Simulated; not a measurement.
Ra+, 87 electrons, occupied as [Rn] 7s1. Calculated with a radial shooting solver on a logarithmic mesh with Libxc functionals: scalar-relativistic Kohn-Sham, exchange-only PBE, spin-polarised, spherical densities, finite nucleus; open shells are filled with parallel spins first (spin-orbit coupling, left out, can overturn this in heavy ions); Fermi nuclear charge, rms radius 5.7211 fm.

Normalised radial functions P(r) = r R(r), r in bohr:

r           6s up
0.0024     0.0893
0.003332   0.1028
0.004588   0.1123
0.006319   0.1134
0.008701   0.0997
0.01198    0.0639
0.0165     0.0019
0.02273   -0.0796
0.0313    -0.1533
0.0431    -0.1678
0.05935   -0.0723
0.08174    0.1151
0.1135     0.2441
0.1563     0.1080
0.2152    -0.2252
0.2963    -0.3171
0.4081     0.0910
0.562      0.4974
0.7739     0.2261
1.066     -0.5196
1.468     -0.9262
2.021     -0.7205
2.806     -0.3038
3.864     -0.0716
5.321     -0.0081
7.328     -0.0004
10.09     0.0000
13.9      0.0000

6s up: eigenvalue -39.459 eV, 5 radial nodes at r = 0.0166, 0.0678, 0.174, 0.387, 0.858 bohr, <r> = 1.68 bohr, 90 % of the charge inside 2.39 bohr.

The run behind this took 0.42 s of wall time on one thread (processor not recorded).
